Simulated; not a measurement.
## One elementary step

Start structure (C₂H₈BNS, closed shell), relaxed at PBE0-D4/def2-TZVP:

```xyz
13
angstrom
B 0.5212 0.2728 -0.4721
S 1.9984 0.6205 -1.5103
N 0.5996 -0.8829 0.3097
C -0.3827 -1.4224 1.2178
H 1.4394 -1.4385 0.2577
C -0.7102 1.2497 -0.5108
H 1.5384 1.7495 -2.0666
H 0.0034 -1.4780 2.2408
H -0.6962 -2.4278 0.9188
H -1.2674 -0.7887 1.2304
H -0.4007 2.2618 -0.2333
H -1.1082 1.3170 -1.5279
H -1.5347 0.9669 0.1461
```

The step: C₂H₈BNS ([CH3][NH][B]([CH3])[SH]) → C₂H₆BN ([CH3][B][N][CH3]) + H₂S; bonds formed: S2–H5; bonds broken: B1–S2, N3–H5. Program: an electronic-structure code. Basis: def2-TZVPP and def2-QZVPP. Cores are frozen in the correlated methods. Extrapolation: Hartree–Fock as exp(−7.88 √X), correlation as X^−2.97. Energies below are by CCSD(T) at an estimated basis limit (MP2 extrapolated from triple and quadruple zeta, plus CCSD(T) − MP2 in triple zeta).

Q: What are the electronic barrier and the energy of the step, from the start structure to the end structure? (To be estimated.)

A: The calculation gives: Barrier 64.24 kcal/mol; step energy 40.74 kcal/mol (uphill); reverse barrier, their difference, 23.50 kcal/mol. Barrier and step energy count from the start structure, the reverse barrier from the end structure.

The saddle point: One imaginary mode of 527i cm⁻¹.
```csv
pair,start (Å),saddle (Å),end (Å)
S2–H5,2.77,1.41,1.35
B1–S2,1.84,2.19,3.78
N3–H5,1.01,1.75,2.32
```

Zero-point energy (harmonic, PBE0-D4): ZPE is 66.72 kcal/mol at the start and 61.93 kcal/mol at the saddle, so the barrier goes from 64.24 to 59.45 kcal/mol.

T1 diagnostic: at most 0.014.

Labels in which every atom is bracketed show which atoms are joined, not bond orders.

For scale, one of the runs: CCSD(T)/def2-TZVPP, 278 basis functions, launched by `dft run in.yaml --threads 8 --pin off --events-out ev --progress --plain --max-ram 19148MiB`. Time: 99 s of wall clock on 8 CPU threads of a Oxide Virtual Turin-like; the host was shared. Peak host memory: 7.9 GiB.
